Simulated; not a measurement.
System: HSiOCl, charge 0, singlet. HSiOCl (SMILES O[Si]Cl).
B3LYP-D3(BJ)/def2-TZVP minimum from the program:
```
O
H 1 0.9643
Si 1 1.6530 2 115.88
Cl 3 2.0992 1 98.91 2 -180.00
```
Charge 0, spin multiplicity 1.

Wanted: atomisation energy (electronic, to ground-state atoms), in kcal/mol. Open shells are spin-unrestricted; no spin-orbit coupling. CBS(X,Y): correlation extrapolated as X^-3, Hartree-Fock from the larger set (Q,5: extrapolated as (X+1)exp(-9√X)). A bracket is a step between two methods taken in the basis named. The functionals are non-relativistic, so their misses hold any scalar relativity. '+ core + X2C': CCSD(T) terms for core correlation (cc-pwCVTZ, 1s frozen past Ne) and scalar relativity (cc-pVTZ-DK). Where a partner has so few electrons that a lower coupled-cluster level is exact, that level stands in.

CCSD(T)/CBS(cc-pV(Q+d)Z,cc-pV(5+d)Z) + [CCSDT(Q) - CCSD(T)]/cc-pV(T+d)Z + core + X2C gives 336.4 kcal/mol.

Question: How far off this value is PBE/def2-TZVPD, in which direction, and which of these levels come nearer: r2SCAN/def2-TZVPD, PBE0/def2-TZVPD, wB97M-V/def2-TZVPD, CCSD(T)/CBS(cc-pV(Q+d)Z,cc-pV(5+d)Z) + core + X2C?

Answer: PBE gives 338.8 kcal/mol, 2.4 kcal/mol above it. Differences of the others: r2SCAN/def2-TZVPD -3.7; PBE0/def2-TZVPD -8.9; wB97M-V/def2-TZVPD 1.1; CCSD(T)/CBS(cc-pV(Q+d)Z,cc-pV(5+d)Z) + core + X2C -0.1 kcal/mol. Nearer than PBE: wB97M-V/def2-TZVPD, CCSD(T)/CBS(cc-pV(Q+d)Z,cc-pV(5+d)Z) + core + X2C.
